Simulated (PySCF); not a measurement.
C4H12N2Sb (SMILES C[N](C)[Sb][N](C)C), doublet, at a GFN2-xTB geometry (the spin is typed, not shown lowest) (all electrons, no relativity); B3LYP/STO-3G in PySCF.

Input for PySCF:
```python
from pyscf import gto, scf, dft

mol = gto.M(
    atom='''
Sb    0.23764680   -0.09261147    0.77843802
N    -0.52305611    1.56822298   -0.16899013
C    -0.73621053    1.60312201   -1.58608888
C    -0.18680246    2.84829050    0.38618458
H    -1.57698239    2.26545250   -1.81429636
H     0.14248226    1.97216852   -2.13270682
H    -0.97408735    0.59766838   -1.92268459
H     0.72834947    3.26937282   -0.05140883
H    -1.00165608    3.55544295    0.20457249
H    -0.04366713    2.75342243    1.46142684
N    -0.20021421   -1.32754175   -0.84810534
C    -0.78307819   -2.59928286   -0.49728625
C     0.87981648   -1.50517900   -1.79027345
H    -1.21864367   -3.05064239   -1.39312358
H    -0.05339321   -3.31042188   -0.08556942
H    -1.57529242   -2.44540605    0.23285111
H     1.65872818   -2.18868820   -1.42397002
H     0.48088329   -1.92113436   -2.72027085
H     1.33383221   -0.54052244   -2.01070625
''',
    basis='sto-3g',
    spin=1,
    verbose=4,
    symmetry=True,
)

mf = dft.UKS(mol)
mf.xc = 'b3lyp'
mf.kernel()
mf.analyze()
```

What the program printed (banner, timings and long lists left out):

```
PySCF version 2.14.0

[INPUT] verbose = 4
[INPUT] num. atoms = 19
[INPUT] num. electrons = 101
[INPUT] charge = 0
[INPUT] spin (= nelec alpha-beta = 2S) = 1
[INPUT] symmetry True subgroup None
[INPUT] Mole.unit = angstrom
[INPUT] Symbol           X                Y                Z      unit          X                Y                Z       unit  Magmom
[...]
nuclear repulsion = 726.122164919042
point group symmetry = C1
symmetry origin: [0. 0. 0.]
symmetry axis x: [1. 0. 0.]
symmetry axis y: [0. 1. 0.]
symmetry axis z: [0. 0. 1.]
num. orbitals of irrep A = 69
number of shells = 41
number of NR pGTOs = 207
number of NR cGTOs = 69
basis = sto-3g
ecp = {}

******** <class 'pyscf.dft.uks.UKS'> ********
method = UKS
initial guess = minao
damping factor = 0
level_shift factor = 0
DIIS = <class 'pyscf.scf.diis.CDIIS'>
diis_start_cycle = 1
diis_space = 8
diis_damp = 0
SCF conv_tol = 1e-09
SCF conv_tol_grad = None
SCF max_cycles = 50
direct_scf = True
direct_scf_tol = 1e-13
number electrons alpha = 51  beta = 50
XC library pyscf.dft.libxc version 7.1.2
    S. Lehtola, C. Steigemann, M. J. T. Oliveira, and M. A. L. Marques,  SoftwareX 7, 1–5 (2018)
XC functionals = b3lyp
    P. J. Stephens, F. J. Devlin, C. F. Chabalowski, and M. J. Frisch,  J. Phys. Chem. 98, 11623 (1994)
radial grids:
    Treutler-Ahlrichs [JCP 102, 346 (1995); DOI:10.1063/1.469408] (M4) radial grids

becke partition: Becke, JCP 88, 2547 (1988); DOI:10.1063/1.454033
pruning grids: <function nwchem_prune>
grids dens level: 3
symmetrized grids: True
atomic radii adjust function: <function treutler_atomic_radii_adjust>
small_rho_cutoff = 0
Set gradient conv threshold to 3.16228e-05
tot grids = 223936
init E= -6501.76204261169

cycle= 1 E= -6519.02269837001  delta_E= -17.3  |g|= 0.389  |ddm|= 3.87
cycle= 2 E= -6519.15534123792  delta_E= -0.133  |g|= 0.248  |ddm|= 1.68
cycle= 3 E= -6519.19896015021  delta_E= -0.0436  |g|= 0.193  |ddm|= 0.895
cycle= 4 E= -6519.22440951136  delta_E= -0.0254  |g|= 0.0343  |ddm|= 0.373
cycle= 5 E= -6519.22515586551  delta_E= -0.000746  |g|= 0.00882  |ddm|= 0.0573
cycle= 6 E= -6519.22520792425  delta_E= -5.21e-05  |g|= 0.00236  |ddm|= 0.0153
cycle= 7 E= -6519.22521083962  delta_E= -2.92e-06  |g|= 0.00175  |ddm|= 0.00658
cycle= 8 E= -6519.22521315215  delta_E= -2.31e-06  |g|= 0.000455  |ddm|= 0.00296
cycle= 9 E= -6519.2252133776  delta_E= -2.25e-07  |g|= 4.72e-05  |ddm|= 0.00141
cycle= 10 E= -6519.22521338353  delta_E= -5.92e-09  |g|= 2.73e-05  |ddm|= 0.00029
cycle= 11 E= -6519.22521338434  delta_E= -8.1e-10  |g|= 8.62e-06  |ddm|= 7.82e-05
Extra cycle  E= -6519.22521338443  delta_E= -9.46e-11  |g|= 7.78e-06  |ddm|= 3.48e-05
converged SCF energy = -6519.22521338443  <S^2> = 0.75123659  2S+1 = 2.0012362
**** SCF Summaries ****
Total Energy =                       -6519.225213384430390
Nuclear Repulsion Energy =             726.122164919041893
One-electron Energy =               -10441.618548930093311
Two-electron Energy =                 3196.271170626620915
Two-electron Coulomb Energy =         3402.857430097299584
DFT Exchange-Correlation Energy =     -206.586259470678897
**** MO energy ****
                             alpha | beta                alpha | beta
[...]
To work with the spin densities directly, `use mulliken_meta_spin()` only printing them here.

 ** Mulliken spin pop alpha/beta on meta-lowdin orthogonal AOs **
 ** Mulliken Spin Density (per AO)  **
spin_pop of  0 Sb 1s        0.00000
spin_pop of  0 Sb 2s        0.00000
spin_pop of  0 Sb 3s        0.00000
spin_pop of  0 Sb 4s        0.00001
spin_pop of  0 Sb 5s        0.01123
spin_pop of  0 Sb 2px       0.00000
spin_pop of  0 Sb 2py       0.00000
spin_pop of  0 Sb 2pz       0.00000
spin_pop of  0 Sb 3px       0.00001
spin_pop of  0 Sb 3py       0.00000
spin_pop of  0 Sb 3pz       0.00000
spin_pop of  0 Sb 4px       0.00048
spin_pop of  0 Sb 4py       0.00001
spin_pop of  0 Sb 4pz       0.00006
spin_pop of  0 Sb 5px       0.58376
spin_pop of  0 Sb 5py       0.02859
spin_pop of  0 Sb 5pz       0.07825
spin_pop of  0 Sb 3dxy     -0.00000
spin_pop of  0 Sb 3dyz     -0.00000
spin_pop of  0 Sb 3dz^2    -0.00000
spin_pop of  0 Sb 3dxz     -0.00000
spin_pop of  0 Sb 3dx2-y2    0.00000
spin_pop of  0 Sb 4dxy     -0.00002
spin_pop of  0 Sb 4dyz     -0.00005
spin_pop of  0 Sb 4dz^2    -0.00002
spin_pop of  0 Sb 4dxz     -0.00002
spin_pop of  0 Sb 4dx2-y2    0.00004
spin_pop of  1 N 1s       -0.00000
spin_pop of  1 N 2s        0.01320
spin_pop of  1 N 2px       0.23085
spin_pop of  1 N 2py       0.00335
spin_pop of  1 N 2pz       0.02153
spin_pop of  2 C 1s        0.00000
spin_pop of  2 C 2s       -0.00189
spin_pop of  2 C 2px      -0.00373
spin_pop of  2 C 2py      -0.00107
spin_pop of  2 C 2pz      -0.00691
spin_pop of  3 C 1s        0.00000
spin_pop of  3 C 2s       -0.00192
spin_pop of  3 C 2px      -0.00333
spin_pop of  3 C 2py      -0.00579
spin_pop of  3 C 2pz      -0.00183
spin_pop of  4 H 1s        0.00545
spin_pop of  5 H 1s        0.01311
spin_pop of  6 H 1s        0.00063
spin_pop of  7 H 1s        0.01173
spin_pop of  8 H 1s        0.00462
spin_pop of  9 H 1s        0.00091
spin_pop of  10 N 1s        0.00000
spin_pop of  10 N 2s        0.00103
spin_pop of  10 N 2px       0.01153
spin_pop of  10 N 2py       0.00018
spin_pop of  10 N 2pz      -0.00494
spin_pop of  11 C 1s        0.00000
spin_pop of  11 C 2s        0.00061
spin_pop of  11 C 2px      -0.00008
spin_pop of  11 C 2py       0.00057
spin_pop of  11 C 2pz       0.00017
spin_pop of  12 C 1s        0.00000
spin_pop of  12 C 2s        0.00257
spin_pop of  12 C 2px       0.00094
spin_pop of  12 C 2py       0.00133
spin_pop of  12 C 2pz       0.00182
spin_pop of  13 H 1s        0.00241
spin_pop of  14 H 1s        0.00098
spin_pop of  15 H 1s       -0.00045
spin_pop of  16 H 1s        0.00059
spin_pop of  17 H 1s       -0.00023
spin_pop of  18 H 1s       -0.00030
 ** Mulliken Spin Density (per atom)  **
spin density of  0 Sb =      0.70234
spin density of  1 N =      0.26893
spin density of  2 C =     -0.01361
spin density of  3 C =     -0.01287
spin density of  4 H =      0.00545
spin density of  5 H =      0.01311
spin density of  6 H =      0.00063
spin density of  7 H =      0.01173
spin density of  8 H =      0.00462
spin density of  9 H =      0.00091
spin density of  10 N =      0.00780
spin density of  11 C =      0.00128
spin density of  12 C =      0.00666
spin density of  13 H =      0.00241
spin density of  14 H =      0.00098
spin density of  15 H =     -0.00045
spin density of  16 H =      0.00059
spin density of  17 H =     -0.00023
spin density of  18 H =     -0.00030
 ** Mulliken pop alpha/beta on meta-lowdin orthogonal AOs **
 ** Mulliken pop       alpha | beta **
In total            51.00000 | 50.00000
 ** Mulliken atomic charges   ( Nelec_alpha | Nelec_beta ) **
charge of  0Sb =      0.31489  (    25.69372     24.99138 )
charge of  1N =     -0.22816  (     3.74855      3.47961 )
charge of  2C =     -0.08437  (     3.03538      3.04899 )
charge of  3C =     -0.07552  (     3.03133      3.04419 )
charge of  4H =      0.04318  (     0.48114      0.47568 )
charge of  5H =      0.03407  (     0.48952      0.47641 )
charge of  6H =      0.06550  (     0.46756      0.46693 )
charge of  7H =      0.03695  (     0.48739      0.47566 )
charge of  8H =      0.04451  (     0.48006      0.47544 )
charge of  9H =      0.04922  (     0.47584      0.47493 )
charge of  10N =     -0.27253  (     3.64016      3.63236 )
charge of  11C =     -0.07832  (     3.03980      3.03852 )
charge of  12C =     -0.07859  (     3.04262      3.03596 )
charge of  13H =      0.04128  (     0.48056      0.47816 )
charge of  14H =      0.02794  (     0.48652      0.48554 )
charge of  15H =      0.04702  (     0.47626      0.47671 )
charge of  16H =      0.02845  (     0.48607      0.48548 )
charge of  17H =      0.04064  (     0.47957      0.47980 )
charge of  18H =      0.04382  (     0.47794      0.47824 )
Dipole moment(X, Y, Z, Debye):  0.55250,  0.39399, -0.59799
```
